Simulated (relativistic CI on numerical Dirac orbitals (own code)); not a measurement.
# Slater and spin-orbit integrals, Am LXXXVII

These numbers are calculated, not measured: Dirac-Coulomb-Breit CI, orbitals from a KLI potential per configuration, QED by a radiative potential, unscaled Slater integrals (own radial code, finite nucleus).

Slater integrals F^k, G^k are unscaled and averaged over j, outside the closed core 1s2; ζ comes from projecting the Hamiltonian with its Breit term on Σ l·s of the shell.

- 2s²2p⁵: ζ(2p) = 2.4705e+07 cm⁻¹; <r>(2p) = 0.04924, <r^2>(2p) = 0.003003 (bohr units).
- 2s²2p⁴3s: F^2(2p,2p) = 1.8653e+06, ζ(2p) = 2.4925e+07, G^1(2p,3s) = 213580 cm⁻¹; <r>(2p) = 0.04904, <r^2>(2p) = 0.002979, <r>(3s) = 0.1281, <r^2>(3s) = 0.01888 (bohr units).
- 2s²2p⁴3p: F^2(2p,2p) = 1.8646e+06, ζ(2p) = 2.4926e+07, F^2(2p,3p) = 545610, G^0(2p,3p) = 231420, G^2(2p,3p) = 242050, ζ(3p) = 7.0728e+06 cm⁻¹; <r>(2p) = 0.04905, <r^2>(2p) = 0.002981, <r>(3p) = 0.1284, <r^2>(3p) = 0.01926 (bohr units).

Averages of the first 10 configurations, taken without configuration mixing, which lowers the lowest level and can move excited configurations by several eV; other configurations of the list can lie among them:

```
Configuration  Parity  States  Average energy above the lowest level (eV)
       2s²2p⁵     odd       6                                      1533.2
        2s2p⁶    even       2                                      5322.1
     2s²2p⁴3s    even      30                                     16968.0
     2s²2p⁴3p     odd      90                                     18054.0
        2p⁶3s    even       2                                     24554.1
     2s²2p⁴3d    even     150                                     18863.2
        2p⁶3p     odd       6                                     25620.7
        2p⁶3d    even      10                                     26430.9
      2s2p⁵3s     odd      24                                     20717.4
      2s2p⁵3p    even      72                                     21793.7
```

Timing: the calculation behind this took 0.66 s of wall time on one thread (processor not recorded).
